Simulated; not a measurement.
Consider the formal loss of a carbene: `[AlH2][SiH]([SiH3])CCl` → `[AlH2][SiH]([SiH3])Cl` + `[CH2]` (triplet).

Program: an electronic-structure code. Geometries: PBE0-D4/def2-TZVP. ΔE: electronic, gas phase. CCSD(T)/CBS is the MP2 limit (def2-TZVPP, def2-QZVPP) plus CCSD(T) − MP2 in def2-TZVPP, frozen cores. This one scheme is used for every species. Functionals use def2-TZVPP. Triplets are unrestricted, without spin–orbit coupling. Each species was taken in one conformer, which may not be the lowest. Close contacts that the SMILES don't draw, and that count in the energies: Cl···Al 2.56 Å in `[AlH2][SiH]([SiH3])CCl`.

CCSD(T)/CBS gives +331.6 kJ/mol.

Another level gave +346.6 kJ/mol. Which?
A. BLYP/def2-TZVPP
B. ωB97X-V/def2-TZVPP
C. B2PLYP/def2-TZVPP
D. PBE-D4/def2-TZVPP

D. PBE-D4 346.6, BLYP 305.5, B2PLYP 316.5, ωB97X-V 342.1 kJ/mol.

Largest T1 diagnostic among the species: 0.012.

From PBE to PBE0 (25 % exact exchange), in def2-TZVPP and without D4, ΔE moves by −12.8 kJ/mol. In def2-TZVPP, CCSD(T) changes the Hartree–Fock value by +164.5 kJ/mol (the triples alone add +17.0 kJ/mol) and MP2 changes it by +174.5 kJ/mol.

CCSD(T)/CBS has its own doubt, a few kJ/mol and more with outer-core shells, so smaller differences from it don't rank the levels.

Wall times of runs on species here (3 to 13 atoms): PBE-D4/def2-TZVPP single point (3 runs), 0.5 to 4.7 s each; CCSD(T)/def2-TZVPP single point (3 runs), 1 s to 8.1 min each. They ran on 2 to 4 threads of various AMD EPYC and Arm Neoverse processors. The hosts were shared, so the times are rough. The program was a development build.
